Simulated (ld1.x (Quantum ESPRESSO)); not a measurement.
PW91 PAW dataset for cobalt, scalar-relativistic all-electron reference.

- Element: cobalt
- Generator: ld1.x (Quantum ESPRESSO) 7.5
- Type: PAW
- Functional: PW91
- Relativity: scalar-relativistic
- Frozen core: [Ar]
- Valence charge: 9
- Reference configuration: 3d7 4s1 4p1
- Partial waves: 4s (bound): rcut 1.35, rcutus 1.70 bohr; 4s channel at 0.05 Ry: rcut 1.35, rcutus 1.70 bohr; 4p (bound): rcut 1.95, rcutus 2.25 bohr; 4p channel at 0.3 Ry: rcut 1.95, rcutus 2.25 bohr; 3d (bound): rcut 1.45, rcutus 1.65 bohr; 3d channel at -0.05 Ry: rcut 1.45, rcutus 1.65 bohr
- Local potential: all-electron potential smoothed inside 1.95 bohr (lloc = -1)
- Core correction: Bessel-smoothed model core, default radius (core density twice the valence density)
- Augmentation charge: PSQ, inside the norm-conserving radii

All-electron outer shells of the reference configuration (PW91, scalar-relativistic, ld1.x):

```tsv
shell	level (eV)	outermost node (bohr)	outermost maximum (bohr)
3s	-104.26	0.31	0.66
3p	-67.55	0.28	0.68
3d	-10.08	–	0.66
4s	-6.68	0.96	2.26
4p	-2.15	1.05	3.09
```

Does this generation succeed?

No. ld1.x (Quantum ESPRESSO) 7.5 stopped with "new_paw_hamiltonian: negative rho": the pseudo-density turned negative during the self-consistent test, most likely because a state had been found with a wrong node count and its wave set to zero before. Before that it printed "Warning: n=1, l=0 expected 0 nodes, found 1".

Timing: the run behind this lasted 0.74 s of wall time on one thread (processor not recorded).
